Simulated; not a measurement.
Charge is removed step by step from the 4d down level of Md3+, starting from [Kr] 4d(up 5, down 5) 4f14 5s2 5p6 5d10 5f12 6s2 6p6. All-electron calculation, scalar-relativistic Kohn-Sham, r2SCAN, spin-polarised, spherical densities, finite nucleus; open shells are filled with parallel spins first (spin-orbit coupling, left out, can overturn this in heavy ions); meta-GGA in the generalised Kohn-Sham scheme; Fermi nuclear charge, rms radius 5.89 fm (estimated from 0.836 A^(1/3) + 0.57 fm). Program: a radial shooting solver on a logarithmic mesh with Libxc functionals.

removed (e),E - E(0) (eV),eigenvalue (eV),E minus straight line (eV)
0,0.000,-1073.2,0.000
0.25,268.92,-1082.7,-3.615
0.5,540.22,-1092.4,-4.840
0.75,813.95,-1102.1,-3.645
1,1090.1,-1112.0,0.000

Removing the whole electron costs 1090.1 eV by Delta-SCF, against 1073.2 eV from minus the eigenvalue at the starting occupation. Slater's transition state (half an electron removed) gives 1092.4 eV. Integrating minus the eigenvalue over the occupation (Janak's theorem) gives 1092.4 eV. In this scalar-relativistic scheme the density is built from large components alone, so the theorem holds only approximately. The mean slope of the eigenvalue, de/dn, is 38.8 eV per electron.

Timing: 5 timed runs behind this took 0.27 to 0.3 s of wall time each (median 0.3 s), on one thread of Arm Neoverse V2. The hosts were shared with other jobs, which can slow a run.
